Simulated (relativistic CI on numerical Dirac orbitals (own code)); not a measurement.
Sensitivity of the levels of Es71+ to α and to the nuclear radius

These numbers are calculated, not measured: Dirac-Coulomb-Breit CI, orbitals from a KLI potential per configuration, derivatives by finite differences, unscaled Slater integrals, QED left out (own radial code, finite nucleus).

Configuration list (outside the closed core [Ne] 3s2): 3p6.3d10, 3p6.3d9.4s, 3p6.3d9.4p, 3p6.3d9.4d, 3p5.3d10.4s, 3p6.3d9.4f, 3p6.3d8.4s2, 3p5.3d10.4p. Levels of other configurations are missing.

With x = (α/α₀)² − 1 an excitation energy changes as ω = ω₀ + qx; K = 2q/ω₀ is the relative enhancement. Terms are leading LS components, so labels can repeat. The field-shift factor is F = δν/δ⟨r²⟩ for the transition from the lowest level.

Lowest level 3p6.3d10 1S_0.

| Level | ω₀ (cm⁻¹) | q (cm⁻¹) | F (GHz/fm²) |
| --- | --- | --- | --- |
| 3p6.3d9.4s 3D_3 | 25374901 | -7.877e+06 | 32500 |
| 3p6.3d9.4s 1D_2 | 25400027 | -7.868e+06 | 32400 |
| 3p6.3d9.4p 3P°_2 | 26746918 | -7.451e+06 | 5770 |
| 3p6.3d9.4p 3F°_3 | 26758633 | -7.455e+06 | 5750 |
| 3p6.3d9.4s 3D_1 | 27525513 | -5.654e+06 | 32700 |
| 3p6.3d9.4s 3D_2 | 27539300 | -5.652e+06 | 32700 |
| 3p6.3d9.4p 3F°_2 | 28892987 | -5.239e+06 | 6000 |
| 3p6.3d9.4p 3D°_1 | 28940312 | -5.219e+06 | 5990 |
| 3p6.3d9.4p 3F°_4 | 30691672 | -1.594e+06 | 1250 |
| 3p6.3d9.4p 1D°_2 | 30708400 | -1.616e+06 | 1460 |
| 3p6.3d9.4p 1P°_1 | 30722164 | -1.62e+06 | 1530 |
| 3p6.3d9.4p 3D°_3 | 30754199 | -1.587e+06 | 1250 |
| 3p5.3d10.4s 3P°_2 | 32203675 | -5.187e+06 | 32500 |
| 3p5.3d10.4s 1P°_1 | 32247750 | -5.156e+06 | 32400 |
| 3p6.3d9.4d 3P_1 | 32500720 | -1.532e+06 | 1470 |
| 3p6.3d9.4d 3G_4 | 32571409 | -1.428e+06 | 1300 |
| 3p6.3d9.4d 3D_2 | 32584374 | -1.472e+06 | 1380 |
| 3p6.3d9.4d 3F_3 | 32621272 | -1.42e+06 | 1310 |
| 3p6.3d9.4p 3P°_0 | 32806861 | 640700 | 1500 |
| 3p6.3d9.4p 3F°_3 | 32858477 | 630300 | 1490 |
| 3p6.3d9.4p 3P°_1 | 32860724 | 595500 | 1710 |
| 3p6.3d9.4p 3D°_2 | 32896369 | 603000 | 1670 |
| 3p6.3d9.4d 1P_1 | 33316852 | -610300 | 1410 |

At this charge energies of transitions that change n are usually good to better than 1 %, and those within a shell (Δn = 0) to a few per cent.

Problem. Which transition from the lowest level has the largest |K|?

Solution. 3p6.3d9.4s 3D_3 at 25374901 cm⁻¹, K = -0.621.
